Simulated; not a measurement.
Q: Species: Fm52+. Configuration: [Kr] 4d10 4f2 (the NIST ground configuration). Calculated with a radial shooting solver on a logarithmic mesh with Libxc functionals: scalar-relativistic Kohn-Sham, LDA (Slater exchange, VWN5 correlation), spin-polarised, spherical densities, finite nucleus; open shells are filled with parallel spins first (spin-orbit coupling, left out, can overturn this in heavy ions); Fermi nuclear charge, rms radius 5.89 fm (estimated from 0.836 A^(1/3) + 0.57 fm). Some entries of the table are withheld. Estimate them.

orbital,occ.,eigenvalue (hartree),r(max) (bohr)
1s down,1,-5329.264,0.006926
1s up,1,-5329.264,0.006926
2s up,1,-1105.617,0.04228
2s down,1,-1105.608,0.04228
2p up,3,-907.6085,0.03708
2p down,3,-907.5997,0.03708
3s up,1,-354.6732,0.1202
3s down,1,-354.5232,0.1201
3p up,3,-300.4547,0.1249
3p down,3,-300.2924,0.1249
3d up,5,-259.8369,0.1024
3d down,5,-259.7073,0.1024
4s up,1,-154.0991,0.2593
4s down,1,-153.8973,0.2594
4p up,3,-135.0084,0.2778
4p down,3,-134.8250,0.2778
4d up,5,-119.0526,0.2750
4d down,5,-118.8696,0.2751
4f up,2,-104.8535,(1)
4f down,0,-104.6314,(2)

A: 
(1) 4f up r(max) (bohr): 0.2260
(2) 4f down r(max) (bohr): 0.2261

The run behind this took 0.19 s of wall time on one thread (processor not recorded).
